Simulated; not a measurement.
`BO[SiH3]` + `C=C1C=C1S` → `BO[SiH2]S` + `C=C1C=C1`  (formal exchange of groups at the Si–H bond)

Calculated with an electronic-structure code (gas phase, PBE0-D4/def2-TZVP geometries, no zero-point term in ΔE). CCSD(T)/CBS is the MP2 limit (def2-TZVPP, def2-QZVPP) plus CCSD(T) − MP2 in def2-TZVPP, frozen cores. Functionals use def2-TZVPP. Each species was taken in one conformer, which may not be the lowest.

(1) Is it downhill or uphill in electronic energy at CCSD(T)/CBS, and by how much? (Estimate.)

(2) What do these levels give: PBE-QIDH, r2SCAN, PBE0, CAM-B3LYP, CCSD/def2-SVP, CCSD(T)/def2-TZVPP? (Best estimate.)

Largest T1 diagnostic among the species: 0.013.

Results:

(1) The program gave: Downhill: ΔE = -21.1 kcal/mol.

(2) Computed: PBE-QIDH -20.3, r2SCAN -19.1, PBE0 -19.4, CAM-B3LYP -19.5, CCSD/def2-SVP -18.9, CCSD(T)/def2-TZVPP -20.3 kcal/mol.

Leaving LDA and LC-ωPBE aside and taking each functional with its dispersion term where it has one, the values, not all of them listed here, spread over 3.9 kcal/mol, from ωB97M-V to BLYP-D4. At CCSD(T), def2-SVP lies +3.1 kcal/mol from the extrapolated value and def2-TZVPP +0.8 kcal/mol.

Wall-clock times of runs on species here (8 to 9 atoms): BLYP-D4/def2-TZVPP single point (4 runs), 0.75 to 2.9 s each; PBE0-D4/def2-TZVP vibrational analysis (4 runs), 25 s to 2.9 min each. They ran on 2 to 4 threads of various Arm Neoverse and Intel Xeon processors. The hosts were shared, and the program was a development build.
